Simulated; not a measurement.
`[NH2][GaH][OH]` + `C[N](C)[InH2]` → `C[N](C)[Ga]([NH2])[OH]` + `[InH3]`  (redistribution)

Calculated with an electronic-structure code (gas phase, PBE0-D4/def2-TZVP geometries, no zero-point term in ΔE). CCSD(T)/CBS is the MP2 limit (def2-TZVPP, def2-QZVPP) plus CCSD(T) − MP2 in def2-TZVPP, frozen cores. Functionals use def2-TZVPP. def2 core potentials past Kr. For Ga, In outer-core shells are correlated without core-valence functions, which leaves a few kJ/mol of doubt a bond. Scalar relativity is left out up to krypton. One conformer a species, not always the lowest.

```json
{"species": "`[NH2][GaH][OH]`", "r2SCAN-D4 energy (Eh)": "-2057.26632"}
{"species": "`C[N](C)[InH2]`", "r2SCAN-D4 energy (Eh)": "-325.91889"}
{"species": "`C[N](C)[Ga]([NH2])[OH]`", "r2SCAN-D4 energy (Eh)": "-2191.22700"}
{"species": "`[InH3]`", "r2SCAN-D4 energy (Eh)": "-191.95834"}
```

(1) Work out ΔE.

Largest T1 diagnostic among the species: 0.017.

Results:

(1) ΔE = (-2191.22700) + (-191.95834) − (-2057.26632) − (-325.91889) = -0.00013 Eh = -0.3 kJ/mol. CCSD(T)/CBS gives +2.6 kJ/mol.

The D4 term adds −4.3 kJ/mol with B3LYP and −2.7 kJ/mol with PBE0; it sums over pairs of atoms, weighted by their polarisabilities, and B3LYP, whose exchange is more repulsive, gets the larger term. From PBE to PBE0 (25 % exact exchange), in def2-TZVPP and without D4, ΔE moves by −9.4 kJ/mol. In def2-TZVPP, CCSD(T) changes the Hartree–Fock value by +13.9 kJ/mol (the triples alone add +3.3 kJ/mol) and MP2 changes it by +17.2 kJ/mol.

B3LYP here is the variant with VWN-RPA as its local correlation; programs differ in this.

Wall times of runs on species here (4 to 15 atoms): PBE0-D4/def2-TZVPP single point (4 runs), 1.1 to 2.6 s each on 2 to 4 threads, plus one NVIDIA H100 GPU for one of the runs; PBE0-D4/def2-TZVP vibrational analysis (3 runs), 30 s to 2.3 min each on 2 to 4 threads. The processor was AMD EPYC 7R13 (where recorded). Some hosts and some GPUs were shared, and the program was a development build.
